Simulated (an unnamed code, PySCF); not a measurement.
Si(H)(F)(Br)(OMe) (CH₄BrFOSi), SMILES CO[SiH](F)Br. Atoms are numbered in the order given.

```xyz
9

Si    -0.3934     0.3832     0.4909
F     -0.5704     1.9220     0.0296
Br     1.5789    -0.3293    -0.1493
O     -1.5103    -0.5475    -0.2567
C     -2.9073    -0.4144    -0.1475
H     -0.5088     0.3561     1.9652
H     -3.2562     0.5364    -0.5836
H     -3.2438    -0.4634     0.9033
H     -3.3768    -1.2425    -0.6968
```
Charge 0, spin multiplicity 1.

Geometry optimised at PBE0-D3(BJ)/def2-SVP. This is a generated structure with no PubChem entry under its InChIKey; it may be hypothetical. The values are those of a single conformer.

Two levels are set side by side: PBE-D3(BJ)/def2-SVP (unnamed code) and PBE0-D3(BJ)/def2-SVP (unnamed code). Each level has its own optimised geometry; the coordinates shown are those of the second. Frequencies come from the Hessian of PySCF at each geometry. Differences are taken from unrounded values.

| quantity | PBE0-D3(BJ) |
|---|---|
| mean bond length (Å) | 1.455 |
| bond Si1–F2 (Å) | 1.616 |
| bond Si1–Br3 (Å) | 2.193 |
| bond Si1–O4 (Å) | 1.635 |
| bond O4–C5 (Å) | 1.408 |
| bond Si1–H6 (Å) | 1.479 |
| bond C5–H7 (Å) | 1.103 |
| bond C5–H8 (Å) | 1.104 |
| bond C5–H9 (Å) | 1.099 |
| highest harmonic wavenumber (cm⁻¹) | 3162 |
| mean harmonic wavenumber (cm⁻¹) | 1168 |
| zero-point energy (kcal/mol) | 35.07 |

**Question.** What does PBE-D3(BJ) give, and how far is it from PBE0-D3(BJ)? (Estimate from the structure and the level; the computed values follow.)

**Answer.** 
```json
[
 {"quantity": "mean bond length (Å)", "PBE-D3(BJ)": "1.468", "PBE-D3(BJ) minus PBE0-D3(BJ)": "0.013"},
 {"quantity": "bond Si1–F2 (Å)", "PBE-D3(BJ)": "1.632", "PBE-D3(BJ) minus PBE0-D3(BJ)": "0.016"},
 {"quantity": "bond Si1–Br3 (Å)", "PBE-D3(BJ)": "2.209", "PBE-D3(BJ) minus PBE0-D3(BJ)": "0.017"},
 {"quantity": "bond Si1–O4 (Å)", "PBE-D3(BJ)": "1.654", "PBE-D3(BJ) minus PBE0-D3(BJ)": "0.019"},
 {"quantity": "bond O4–C5 (Å)", "PBE-D3(BJ)": "1.422", "PBE-D3(BJ) minus PBE0-D3(BJ)": "0.015"},
 {"quantity": "bond Si1–H6 (Å)", "PBE-D3(BJ)": "1.492", "PBE-D3(BJ) minus PBE0-D3(BJ)": "0.013"},
 {"quantity": "bond C5–H7 (Å)", "PBE-D3(BJ)": "1.112", "PBE-D3(BJ) minus PBE0-D3(BJ)": "0.009"},
 {"quantity": "bond C5–H8 (Å)", "PBE-D3(BJ)": "1.114", "PBE-D3(BJ) minus PBE0-D3(BJ)": "0.009"},
 {"quantity": "bond C5–H9 (Å)", "PBE-D3(BJ)": "1.108", "PBE-D3(BJ) minus PBE0-D3(BJ)": "0.009"},
 {"quantity": "highest harmonic wavenumber (cm⁻¹)", "PBE-D3(BJ)": "3061", "PBE-D3(BJ) minus PBE0-D3(BJ)": "-101"},
 {"quantity": "mean harmonic wavenumber (cm⁻¹)", "PBE-D3(BJ)": "1125", "PBE-D3(BJ) minus PBE0-D3(BJ)": "-43"},
 {"quantity": "zero-point energy (kcal/mol)", "PBE-D3(BJ)": "33.78", "PBE-D3(BJ) minus PBE0-D3(BJ)": "-1.28"}
]
```

GGA bonds tend to be longer and softer than those of functionals with exact exchange. Differences between two approximate levels are no errors against the true value.
